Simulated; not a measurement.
Excited configurations of Fm2+: one electron is placed in a higher orbital outside [Rn] 5f11. The ground configuration is [Rn] 5f12. Calculated with a radial shooting solver on a logarithmic mesh with Libxc functionals: Dirac Kohn-Sham, PBE, spin-unpolarised, spherical densities, finite nucleus; open shells are shared between the two j in proportion to 2j + 1; Fermi nuclear charge, rms radius 5.89 fm (estimated from 0.836 A^(1/3) + 0.57 fm). Excitation = E - E(ground); binding = E(ion) - E, where the ion is the core of charge +3; n* = 3/sqrt(2 binding) in atomic units, and the quantum defect is n - n*. Eigenvalue and <r> are those of j = l + 1/2.

| outer orbital | excitation (eV) | binding (eV) | n* | quantum defect | eigenvalue (eV) | <r> (bohr) |
|---|---|---|---|---|---|---|
| 6d | 7.890 | 18.952 | 2.542 | 3.458 | -14.211 | 2.587 |
| 6f | 18.991 | 7.852 | 3.949 | 2.051 | -6.216 | 5.833 |
| 7s | 5.831 | 21.012 | 2.414 | 4.586 | -17.540 | 3.112 |
| 7p | 11.826 | 15.016 | 2.856 | 4.144 | -11.806 | 4.174 |
| 7d | 17.565 | 9.277 | 3.633 | 3.367 | -7.652 | 5.938 |
| 7f | 21.603 | 5.239 | 4.835 | 2.165 | -4.331 | 9.986 |

The Delta-SCF ionisation energy is 26.842 eV (NIST Atomic Spectra Database: 23.2 eV, semi-empirical). Self-interaction in the functional shifts the binding energies and quantum defects, so they are the method's values and not measured ones. Spin polarisation and multiplet splitting are left out, so open shells lie too high by an amount that depends on their filling. Sharing an open shell by 2j + 1 raises it above the true ground level by a part of the spin-orbit splitting, which enters the differences from NIST.

Beside tabulated values, note that spin-unpolarised runs miss the spin-polarisation part of the exchange energy of open shells.

Timing: 8 timed runs behind this took 0.21 to 0.24 s of wall time each (median 0.23 s), on one thread (processor not recorded).
